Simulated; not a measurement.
Relaxations of different proposals for one formula. Mo(O)3, drawn as [O]=[Mo](=[O])=[O]. Multiplicity 1 throughout.

Atoms are numbered as in this geometry, which each start damages in one way:

```xyz
4

Mo     0.2027    -0.1683    -0.2516
O     -1.1489    -1.1017    -0.0297
O     -0.1712     1.3325    -0.8451
O      1.1173    -0.0624     1.1264
```
Charge 0, spin multiplicity 1.

Calculation: B3LYP (VWN5)/def2-TZVP with def2 ECPs, restricted as run.

|  | start | first stationary point | final structure | point group | ΔE (kcal/mol) |
|---|---|---|---|---|---|
| A | positions of Mo1 and O4 exchanged | minimum | formed O–O (bonds: 3 Mo–O, 1 O–O) | Cs | 89.0 |
| B | all coordinates scaled by 0.88 | minimum | same bonds | C3v | 0.0 |
| C | bond Mo1-O3 stretched by 0.5 A | minimum | same bonds | C3v | 0.0 |
| D | positions of Mo1 and O3 exchanged | minimum | formed O–O (bonds: 3 Mo–O, 1 O–O) | Cs | 89.0 |
| E | all coordinates scaled by 1.25 | minimum | same bonds | C3v | 0.0 |

ΔE is the electronic energy of the final structure above the lowest one found. Bonds are judged by distance (1.2 times the sum of covalent radii, 1.32 for bridging hydrogen, 1.5 where pieces are held stiffly; atoms across a flat four-ring of two O, N, S or halogen bridges, and doubly bridged s-block atoms, are not joined). An optimiser finds the nearest stationary point, so a lower structure may exist.
